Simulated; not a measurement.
Values are calculated unless marked as measured or tabulated.
Task: Pu31+, 63 electrons, occupied as [Kr] 4d10 4f14 5s2 5p1. Level of theory: Dirac Kohn-Sham, BLYP, spin-unpolarised, spherical densities, point nucleus; open shells are shared between the two j in proportion to 2j + 1; speed of light set to 171.295 atomic units (1.25 times the physical value, a model run) (a radial shooting solver on a logarithmic mesh with Libxc functionals). Some entries of the table are withheld. Estimate them.

| orbital | occ. | eigenvalue (hartree) | <r> (bohr) |
|---|---|---|---|
| 1s1/2 | 2 | -4250.023 | 0.01435 |
| 2s1/2 | 2 | -802.4215 | 0.05951 |
| 2p1/2 | 2 | (1) | 0.04899 |
| 2p3/2 | 4 | (2) | 0.05534 |
| 3s1/2 | 2 | -227.9127 | 0.1519 |
| 3p1/2 | 2 | -215.8105 | 0.1431 |
| 3p3/2 | 4 | -195.7188 | 0.1543 |
| 3d3/2 | 4 | (3) | 0.1330 |
| 3d5/2 | 6 | (4) | 0.1365 |
| 4s1/2 | 2 | -81.48324 | 0.3242 |
| 4p1/2 | 2 | -75.91591 | 0.3221 |
| 4p3/2 | 4 | -70.52311 | 0.3431 |
| 4d3/2 | 4 | -61.08479 | (5) |
| 4d5/2 | 6 | -59.93549 | (6) |
| 4f5/2 | 6 | -47.29705 | (7) |
| 4f7/2 | 8 | -46.97017 | (8) |
| 5s1/2 | 2 | -39.44064 | 0.6165 |
| 5p1/2 | 0.333333 | -37.02703 | 0.6282 |
| 5p3/2 | 0.666667 | -35.28980 | 0.6588 |
| 5d3/2 | 0 | (9) | 0.6831 |
| 5d5/2 | 0 | (10) | 0.6918 |
| 6s1/2 | 0 | -23.69659 | 1.017 |

Result: 
(1) 2p1/2 eigenvalue (hartree): -776.6281
(2) 2p3/2 eigenvalue (hartree): -689.5800
(3) 3d3/2 eigenvalue (hartree): -175.2996
(4) 3d5/2 eigenvalue (hartree): -170.6649
(5) 4d3/2 <r> (bohr): 0.3369
(6) 4d5/2 <r> (bohr): 0.3433
(7) 4f5/2 <r> (bohr): 0.3250
(8) 4f7/2 <r> (bohr): 0.3280
(9) 5d3/2 eigenvalue (hartree): -31.27785
(10) 5d5/2 eigenvalue (hartree): -30.91210

Time and hardware: the run behind this took 0.17 s on one thread (processor not recorded).
